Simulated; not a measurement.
Species: As III. Configuration: [Ar] 3d9.5 4s2 4p1 5p0.5 (fractional occupations, a model configuration). Method: Dirac Kohn-Sham, PBE, spin-unpolarised, spherical densities, finite nucleus; open shells fill j = l - 1/2 first; Fermi nuclear charge, rms radius 4.0968 fm; computed with a radial shooting solver on a logarithmic mesh with Libxc functionals.

Normalised radial functions P(r) = r R(r) (large component), r in bohr:

r	3p1/2	3d3/2	5p1/2
0.005703	0.0161	0.0001	0.0022
0.008855	0.0340	0.0004	0.0046
0.01375	0.0711	0.0013	0.0097
0.02135	0.1445	0.0044	0.0196
0.03315	0.2767	0.0142	0.0375
0.05147	0.4775	0.0433	0.0646
0.07992	0.6897	0.1214	0.0926
0.1241	0.7119	0.3002	0.0932
0.1927	0.2472	0.6213	0.0255
0.2992	-0.6849	1.0131	-0.1010
0.4645	-1.3626	1.2216	-0.1581
0.7213	-1.1230	1.0246	-0.0125
1.12	-0.4452	0.5694	0.2327
1.739	-0.0735	0.1887	0.2568
2.7	-0.0035	0.0289	-0.1258
4.192	0.0000	0.0013	-0.5109
6.51	0.0000	0.0000	-0.3691
10.11	0.0000	0.0000	-0.0672
15.69	0.0000	0.0000	-0.0019

3p1/2: eigenvalue -167.63 eV, 1 radial node at r = 0.220 bohr, <r> = 0.606 bohr, 90 % of the charge inside 0.929 bohr. 3d3/2: eigenvalue -71.318 eV, 0 radial nodes, <r> = 0.659 bohr, 90 % of the charge inside 1.10 bohr. 5p1/2: eigenvalue -9.609 eV, 3 radial nodes at r = 0.212, 0.738, 2.41 bohr, <r> = 4.96 bohr, 90 % of the charge inside 7.05 bohr.

Time and hardware: the calculation behind this took 0.16 s (wall time) on one thread (processor not recorded).
